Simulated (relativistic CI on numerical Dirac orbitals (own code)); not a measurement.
**Ts111+: computed level list**

Method of calculation: Dirac-Coulomb-Breit CI, separate exchange-only KLI orbitals for each configuration, a model potential for QED, unscaled Slater integrals (own radial code, finite nucleus).

CI space (outside the closed core 1s2): 2s²2p², 2s2p³, 2p⁴, 2s²2p3s, 2s²2p3p, 2s²2p3d, 2p³3s, 2s2p²3s, 2p³3p, 2s²2p4s, 2s²3s², 2p³3d, 2s²2p4p, 2s2p²3p, 2s²2p4d, 2s²2p4f. Levels of other configurations are missing.

The lowest level is 2s²2p² ³P0, with 67 % of that term; Hund's rules for 2s²2p² give ³P with J = 0, in agreement.

```
No.    Configuration  Term  J   E (eV)    %        jj configuration (%)
  1           2s²2p²    ³P  0      0.0   67               2p1/2^2 (100)
  2           2s²2p²    ³P  1  14497.5  100           2p1/2 2p3/2 (100)
  3           2s²2p²    ¹D  2  14503.0   66           2p1/2 2p3/2 (100)
  4       2s2p³(2P°)   ³P°  2  14981.2   50              2s 2p3/2 (100)
  5       2s2p³(2P°)   ¹P°  1  15163.3   33              2s 2p3/2 (100)
  6           2s²2p²    ³P  2  29182.0   65                2p3/2^2 (99)
  7           2s²2p²    ¹S  0  29312.7   66                2p3/2^2 (99)
  8       2s2p³(4S°)   ⁵S°  2  29482.6   52      2s 2p1/2 2p3/2^2 (100)
  9       2s2p³(2D°)   ³D°  3  29510.9  100      2s 2p1/2 2p3/2^2 (100)
 10       2s2p³(2P°)   ³P°  0  29696.4  100      2s 2p1/2 2p3/2^2 (100)
 11       2s2p³(2D°)   ¹D°  2  29725.4   74      2s 2p1/2 2p3/2^2 (100)
 12       2s2p³(2P°)   ³P°  1  29730.5   46      2s 2p1/2 2p3/2^2 (100)
 13       2s2p³(4S°)   ³S°  1  29732.4   38      2s 2p1/2 2p3/2^2 (100)
 14              2p⁴    ³P  2  30247.5   66                2p3/2^2 (99)
 15              2p⁴    ¹S  0  30379.6   65                2p3/2^2 (99)
 16          2s²2p3s   ³P°  0  35029.0   99               2p1/2 3s (99)
 17          2s²2p3s   ³P°  1  35029.1   67              2p1/2 3s (100)
 18          2s²2p3p    ³D  1  35143.2   74           2p1/2 3p1/2 (100)
 19          2s²2p3p    ³P  0  35289.5   64            2p1/2 3p1/2 (96)
 20  2s2p²(3P)<4P>3s    ⁵P  1  35489.5   38         2s 2p1/2^2 3s (100)
 21  2s2p²(3P)<4P>3s    ³P  0  35605.4   64          2s 2p1/2^2 3s (96)
 22  2s2p²(1S)<2S>3p   ³P°  1  35631.9   33      2s 2p1/2^2 3p1/2 (100)
 23  2s2p²(1S)<2S>3p   ³P°  0  35646.0   55       2s 2p1/2^2 3p1/2 (99)
 24          2s²2p3p    ³D  2  39483.4   50           2p1/2 3p3/2 (100)
 25          2s²2p3p    ³P  1  39487.9   50           2p1/2 3p3/2 (100)
 26          2s²2p3d   ³F°  2  39590.3   75           2p1/2 3d3/2 (100)
 27          2s²2p3d   ³D°  1  39614.3   50           2p1/2 3d3/2 (100)
 28  2s2p²(1S)<2S>3p   ³P°  2  39946.7   38      2s 2p1/2^2 3p3/2 (100)
 29  2s2p²(3P)<4P>3p   ³D°  1  39967.2   28      2s 2p1/2^2 3p3/2 (100)
 30          2s²2p3d   ³F°  3  40416.6   45           2p1/2 3d5/2 (100)
 31          2s²2p3d   ³P°  2  40416.7   48           2p1/2 3d5/2 (100)
 32       2s2p³(2P°)   ³P°  2  44325.8   50            2s 2p3/2^3 (100)
 33       2s2p³(2P°)   ¹P°  1  44507.8   34            2s 2p3/2^3 (100)
 34              2p⁴    ³P  1  44876.6  100         2p1/2 2p3/2^3 (100)
 35              2p⁴    ¹D  2  44882.3   67         2p1/2 2p3/2^3 (100)
 36          2s²2p4s   ³P°  1  46616.5   67              2p1/2 4s (100)
 37          2s²2p4s   ³P°  0  46617.8  100              2p1/2 4s (100)
 38          2s²2p4p    ³D  1  46661.8   74           2p1/2 4p1/2 (100)
 39          2s²2p4p    ³P  0  46716.1   67           2p1/2 4p1/2 (100)
 40          2s²2p4p    ³D  2  48432.8   50           2p1/2 4p3/2 (100)
 41          2s²2p4p    ³P  1  48435.1   50           2p1/2 4p3/2 (100)
 42          2s²2p4d   ³F°  2  48474.1   75           2p1/2 4d3/2 (100)
 43          2s²2p4d   ³D°  1  48484.9   50           2p1/2 4d3/2 (100)
 44          2s²2p4d   ³P°  2  48828.6   48           2p1/2 4d5/2 (100)
 45          2s²2p4d   ³F°  3  48828.7   44           2p1/2 4d5/2 (100)
 46          2s²2p4f    ³G  3  48844.5   73           2p1/2 4f5/2 (100)
 47          2s²2p4f    ³F  2  48845.8   44           2p1/2 4f5/2 (100)
 48          2s²2p4f    ³G  4  49002.3   42           2p1/2 4f7/2 (100)
 49          2s²2p4f    ³D  3  49002.8   54           2p1/2 4f7/2 (100)
 50          2s²2p3s   ³P°  2  49767.5   97               2p3/2 3s (97)
 51          2s²2p3s   ¹P°  1  49787.7   65               2p3/2 3s (98)
 52          2s²2p3p    ³D  2  49930.0   46            2p3/2 3p1/2 (92)
 53          2s²2p3p    ³P  1  49932.0   45            2p3/2 3p1/2 (90)
 54  2s2p²(3P)<4P>3s    ⁵P  2  50008.3   82      2s 2p1/2 2p3/2 3s (98)
 55  2s2p²(1D)<2D>3s    ³D  3  50031.5   66     2s 2p1/2 2p3/2 3s (100)
 56  2s2p²(3P)<4P>3s    ³P  1  50082.0   54      2s 2p1/2 2p3/2 3s (94)
 57  2s2p²(1D)<2D>3s    ³D  2  50104.6   40      2s 2p1/2 2p3/2 3s (98)
 58  2s2p²(3P)<4P>3p   ⁵P°  1  50136.6   39  2s 2p1/2 2p3/2 3p1/2 (100)
 59  2s2p²(3P)<4P>3p   ⁵D°  2  50140.8   42  2s 2p1/2 2p3/2 3p1/2 (100)
 60  2s2p²(3P)<4P>3p   ³D°  3  50152.7   32  2s 2p1/2 2p3/2 3p1/2 (100)
 61  2s2p²(1D)<2D>3s    ³D  1  50224.2   51     2s 2p1/2 2p3/2 3s (100)
 62  2s2p²(3P)<2P>3s    ³P  0  50230.2  100     2s 2p1/2 2p3/2 3s (100)
 63  2s2p²(1D)<2D>3s    ¹D  2  50258.6   44      2s 2p1/2 2p3/2 3s (98)
 64  2s2p²(3P)<2P>3s    ³P  1  50265.8   78      2s 2p1/2 2p3/2 3s (98)
 65  2s2p²(1D)<2D>3p   ³P°  2  50302.8   40   2s 2p1/2 2p3/2 3p1/2 (99)
 66  2s2p²(3P)<2P>3p   ³D°  1  50333.4   58  2s 2p1/2 2p3/2 3p1/2 (100)
 67  2s2p²(1D)<2D>3p   ³F°  2  50334.5   37  2s 2p1/2 2p3/2 3p1/2 (100)
 68  2s2p²(3P)<2P>3p   ³P°  0  50336.2   50  2s 2p1/2 2p3/2 3p1/2 (100)
```

Energies count from the lowest computed level; ° marks odd parity. Percentages are summed over parent terms; the parents shown are those of the largest component, closed shells are left out there, and <> holds an intermediate term. Filled j subshells are mostly left out of the jj labels.

The mean weight of the leading LS term, summed over parents, in these 68 levels is 59 %, and that of the leading jj configuration (from the same eigenvectors) 99 %, so jj coupling describes them better and the LS labels are nominal.

At this charge energies of transitions that change n are usually good to better than 1 %, and those within a shell (Δn = 0) to a few per cent.

LS names give the leading component of a level, which can be under half, so a name can repeat, a term be missing and a line seem to break the LS rules.

Timing: the run behind this took 0.83 s of wall time on one thread (processor not recorded).
